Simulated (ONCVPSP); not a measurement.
**samarium: ONCV pseudisation with LDA (Perdew-Zunger), scalar-relativistic reference atom.**

```
Element                 : samarium
Generator               : ONCVPSP 4.0.1
Type                    : optimised norm-conserving Vanderbilt (ONCV)
Functional              : LDA (Perdew-Zunger)
Relativity              : scalar-relativistic
Frozen core             : [Xe]
Valence charge          : 8
Reference configuration : 4f6 6s2
Partial waves           : 6s: rc 3.00 bohr, ncon 4, nbas 9, qcut 2.5 1/bohr, 2 projectors, debl 3.6 Ha; p scattering state at 0.04 Ha: rc 2.40 bohr, ncon 4, nbas 7, qcut 2.7 1/bohr, 2 projectors, debl 1.5 Ha; d scattering state at 0.02 Ha: rc 2.90 bohr, ncon 4, nbas 7, qcut 3.9 1/bohr, 1 projector; 4f: rc 1.05 bohr, ncon 5, nbas 10, qcut 17 1/bohr, 2 projectors, debl 3 Ha
Local potential         : polynomial inside 1.00 bohr (lpopt 5, dvloc0 0 Ha)
Core correction         : Teter function, fcfact 2.75, rcfact 1.65
```

All-electron outer shells of the reference configuration (LDA (Perdew-Zunger), scalar-relativistic, ld1.x):

```
shell  level (eV)  outermost node (bohr)  outermost maximum (bohr)
   6s       -3.73                   1.70                      3.62
   4f       -2.66                      –                      0.61
```

Does the generator finish with these settings?

No. ONCVPSP 4.0.1 stopped with "ERROR pspot: first pseudo wave function has node, program will stop": the optimised pseudo-wave of the first projector has a node, so the radial equation cannot be inverted for a potential. It happened in the s channel.

Time and hardware: the ONCVPSP run behind this lasted 0.52 s of wall time on one thread (processor not recorded).
